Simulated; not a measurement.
Values are calculated unless marked as measured or tabulated.
La I, 57 electrons, occupied as [Xe] 5d1 6s2. Level of theory: Dirac Kohn-Sham, LDA (Slater exchange, Perdew-Wang correlation), spin-unpolarised, spherical densities, finite nucleus; open shells fill j = l - 1/2 first; Fermi nuclear charge, rms radius 4.855 fm (a radial shooting solver on a logarithmic mesh with Libxc functionals).

Normalised radial functions P(r) = r R(r) (large component), r in bohr:

r	5d3/2
0.001216	0.0000
0.001949	0.0000
0.003125	0.0000
0.005051	0.0001
0.008097	0.0005
0.01298	0.0016
0.02098	0.0055
0.03363	0.0172
0.05392	0.0475
0.08714	0.1085
0.1397	0.1733
0.224	0.1328
0.362	-0.1041
0.5803	-0.2781
0.9303	-0.0139
1.503	0.4671
2.41	0.6156
3.864	0.4132
6.245	0.1532
10.01	0.0248
16.05	0.0012

5d3/2: eigenvalue -3.287 eV, 2 radial nodes at r = 0.303, 0.943 bohr, <r> = 2.97 bohr, 90 % of the charge inside 4.72 bohr.

Cost: the run behind this took 0.2 s (wall time) on one thread (processor not recorded).
